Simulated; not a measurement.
Problem. Neutral plutonium: order these configurations by energy. Method: non-relativistic Kohn-Sham, PBE, spin-polarised, spherical densities, point nucleus; computed with a radial shooting solver on a logarithmic mesh with Libxc functionals. Open shells are filled with parallel spins first. [Rn] 5f5 6d1 7s2; [Rn] 5f5 7s2 7p1; [Rn] 5f6 6d1 7s1; [Rn] 5f6 7s1 7p1; [Rn] 5f6 7s2; [Rn] 5f7 6d1; [Rn] 5f7 7p1; [Rn] 5f7 7s1.

Solution. From the lowest, in eV above it: [Rn] 5f7 7s1 0.000; [Rn] 5f7 7p1 1.434; [Rn] 5f7 6d1 1.465; [Rn] 5f6 7s2 4.177; [Rn] 5f6 6d1 7s1 4.196; [Rn] 5f6 7s1 7p1 5.500; [Rn] 5f5 6d1 7s2 12.218; [Rn] 5f5 7s2 7p1 15.388.

Run times: 8 timed runs behind this took 0.32 to 6.4 s of wall time each (median 0.35 s), on one thread (processor not recorded).
